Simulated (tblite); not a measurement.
Species: C7H9O2P.
Geometry (GFN2-xTB, Å), atoms numbered from 1 in this order:
```xyz
19
C7H9O2P angstrom
C     -1.3111   -2.7728   -0.4086
C     -1.6163   -1.5302   -0.7700
C     -0.9867   -0.3875   -0.1974
C     -0.9714    0.9591   -0.1988
C     -1.6236    2.1275   -0.8056
P      0.1845    0.2678    1.0160
O      0.0100    0.2863    2.4794
C      1.9208    0.2818    0.3409
C      2.9187    0.2769    1.4404
O      2.1171    0.2962   -0.8386
H     -0.5658   -2.9592    0.3485
H     -1.7906   -3.6310   -0.8459
H     -2.3641   -1.3290   -1.5281
H     -1.9772    2.8071   -0.0298
H     -2.4637    1.8159   -1.4252
H     -0.9072    2.6722   -1.4217
H      2.7409   -0.6003    2.0644
H      2.7380    1.1480    2.0720
H      3.9379    0.2805    1.0602
```

Method: GFN2-xTB as coded in tblite; computed harmonic values from a numerical Hessian at the method's own geometry, unscaled. Errors from tens to a few hundred cm⁻¹ against measured bands are possible. One conformer, not necessarily the lowest.

Harmonic wavenumbers (cm⁻¹): 40.9, 54.5, 79.2, 93.7, 100.2, 108.6, 128.9, 167.5, 199.0, 243.1, 287.6, 331.0, 381.1, 444.0, 455.4, 464.6, 578.8, 643.7, 666.4, 684.0, 864.6, 884.1, 953.9, 958.1, 988.2, 1001.0, 1019.9, 1071.7, 1101.6, 1226.0, 1253.3, 1269.2, 1353.2, 1378.9, 1391.3, 1413.8, 1422.4, 1445.9, 1455.9, 1646.1, 1732.0, 1779.9, 2986.6, 2992.2, 3003.6, 3007.3, 3010.9, 3034.9, 3038.9, 3094.1, 3136.2.

A = 1384, B = 873.6, C = 773.0 MHz; mass 156.034 u (most abundant isotopes); point group C1, symmetry number 1.

Q: Zero-point energy?

A: Half the sum of the wavenumbers: 30534 cm⁻¹ = 365.27 kJ/mol.

Q: What is S at 400 K and 1 bar for an ideal gas of classical rigid rotors and harmonic oscillators?

A: Translation 177.95, rotation 130.11, vibration 227.63: S = 535.7 J/(mol K).

Q: And Cp and H(400 K) − H(0)?

A: Cp = 225.21 J/(mol K), of which vibrations give 191.95 (their classical limit is 51 R = 424.0); H(400 K) − H(0) = 57.10 kJ/mol without the zero-point energy, 43.80 from vibrations.

Q: Which modes carry the vibrational entropy at 400 K?

A: 40.9 cm⁻¹: 24.26; 54.5 cm⁻¹: 21.88; 79.2 cm⁻¹: 18.78; 93.7 cm⁻¹: 17.40; 100.2 cm⁻¹: 16.84; 108.6 cm⁻¹: 16.18 J/(mol K); the other 45 give 112.29 together.

Q: Blend soft modes into free rotors: weight 1/[1 + (100 cm⁻¹/ν̃)⁴] for the oscillator and the rest for a rotor with moment μB/(μ + B), μ = h/(8π²ν), B = 10⁻⁴⁴ kg m². What vibrational entropy results?

A: 205.04 J/(mol K) in place of 227.63, which changes −T·S at 400 K by +9.04 kJ/mol.

Q: How do the functions run with temperature in this model?

A: 
| T (K) | S (J/(mol K)) | Cp (J/(mol K)) | H − H(0) (kJ/mol) | G − H(0) (kJ/mol) | ln q(vib) |
| --- | --- | --- | --- | --- | --- |
| 150 | 369.2 | 127.3 | 12.69 | -42.70 | 5.11 |
| 250 | 444.0 | 168.3 | 27.49 | -83.50 | 9.00 |
| 298.15 | 475.2 | 187.3 | 36.05 | -105.64 | 10.74 |
| 600 | 638.8 | 283.9 | 108.37 | -274.92 | 20.44 |
| 900 | 765.6 | 340.5 | 202.75 | -486.30 | 28.69 |

q(vib) and H(0) count from the zero-point level.

Hindered rotation and anharmonicity are outside this model. Other conformers, if any are populated, would add a mixing term that is left out. The structure is chiral; the term R ln 2 for an equal mix with its mirror image is left out.

The GFN2-xTB harmonic vibrations run behind this (19 atoms in its input) took 0.86 s of wall time on one thread of Arm Neoverse V1, with a peak memory of 0.18 GiB. The host was shared with other jobs.
